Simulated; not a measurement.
Input (PBE0/def2-SVP):

Input:
```yaml
crystal:
  periodic: [false, false, false]
  atoms:
    - {symbol: Si, position_ang: [-0.01469801, -0.50408292, -0.01115471]}
    - {symbol: O, position_ang: [-0.14847962, 1.01906834, 0.01640263]}
    - {symbol: H, position_ang: [1.39360918, -1.09538579, 0.02494486]}
basis:
  gaussian:
    orbitals: def2-SVP
hamiltonian:
  xc: {name: PBE0}
magnetization: {spin_polarized: true, initial_magnetization: 1}
```

Output:

```
Functional definition: PBE0
integrals: 0.01 GiB planned
347 factors; integrals over basis functions are off by at most 9.9e-4 eV
mean field: 0.10 GiB planned
mean field evaluation 1: about -9922.0610 eV, gradient 4.2e1 eV
mean field evaluation 2: about -9840.3578 eV, gradient 1.2e2 eV
mean field evaluation 4: about -9929.3719 eV, gradient 3.1e0 eV
mean field evaluation 8: about -9929.4420 eV, gradient 8.6e-2 eV
mean field evaluation 16: about -9929.4421 eV, gradient 1.0e-3 eV
mean field -9929.44207523 eV, -364.9002658472 hartree, gradient 8.4e-5 eV, S^2 0.756868; 0 other end points of the search recorded, 0 dependent functions left out
reference -9929.44209302 eV, -364.9002665010 hartree; 12, 11 occupied and 25, 26 virtual orbitals, 347 factors
Total energy: -9929.44209302 eV, -364.9002665010 hartree
```

It need not be the lowest isomer of its formula.
